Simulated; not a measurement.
`C[Si@H]1O[C@@H]1N` + H₂ → `C[SiH]1CO1` + NH₃ at 298.15 K and 1 bar (hydrogenolysis of a C–N bond).

Program: an electronic-structure code. Geometries: PBE0-D4/def2-TZVP. ΔE: electronic, gas phase. CBS: MP2 limit from def2 TZ/QZ plus the TZ coupled-cluster correction, frozen cores. This one scheme is used for every species. One conformer a species, not always the lowest.

| species | CCSD(T)/CBS energy (Eh) | H − E (kJ/mol) | S (J/(mol·K)) |
| --- | --- | --- | --- |
| `C[Si@H]1O[C@@H]1N` | -499.26812 | 265.4 | 332.7 |
| H₂ | -1.17544 | 35.1 | 130.4 |
| `C[SiH]1CO1` | -443.95856 | 216.0 | 304.7 |
| NH₃ | -56.50880 | 100.5 | 192.4 |

H − E and S are ideal-gas, rigid-rotor, harmonic terms from PBE0-D4/def2-TZVP, for one conformer and one mirror image of each species. For small species the MP2-based limit differs from directly extrapolated CCSD(T) by up to some mEh (0.8 for H₂); such offsets cancel only in part. 1 Eh = 2625.50 kJ/mol, R = 8.31446 J/(mol·K).

Task: By hand: ΔE, ΔH, ΔS and ΔG.

Result: ΔE = (-443.95856) + (-56.50880) − (-499.26812) − (-1.17544) = -0.02380 Eh = -62.5 kJ/mol. Δ(H − E) = 216.0 + 100.5 − 265.4 − 35.1 = 16.0, so ΔH = -46.5 kJ/mol. ΔS = 304.7 + 192.4 − 332.7 − 130.4 = 34.0 J/(mol·K). ΔG = -46.5 − 298.15 × (34.0)/1000 = -56.6 kJ/mol.

Task: By hand: the equilibrium constant, and the temperature at which ΔG would vanish if ΔH and ΔS stayed fixed.

Result: log₁₀ K = −ΔG/(RT ln 10) = 9.9. ΔH and −TΔS have one sign here, so there is no such temperature.

ΔH outweighs TΔS. A doubt of 5 kJ/mol in ΔE shifts log₁₀ K by 0.9 here. Other conformers and mirror images would add mixing entropy, several J/(mol·K) or more a flexible species. These are equilibria of isolated gas molecules and say nothing of rates. Largest T1 diagnostic: 0.013 (customary marks: 0.02 for closed shells, 0.045 for open ones).

Wall times of runs on species here (2 to 12 atoms): PBE0-D4/def2-TZVP relaxation (4 runs), 0.15 to 23 s each; PBE0-D4/def2-TZVP vibrational analysis (4 runs), 0.15 s to 2.3 min each. They ran on 2 to 4 threads of AMD EPYC 7R13 or Arm Neoverse V2 (where recorded). Some hosts were shared, and the program was a development build.
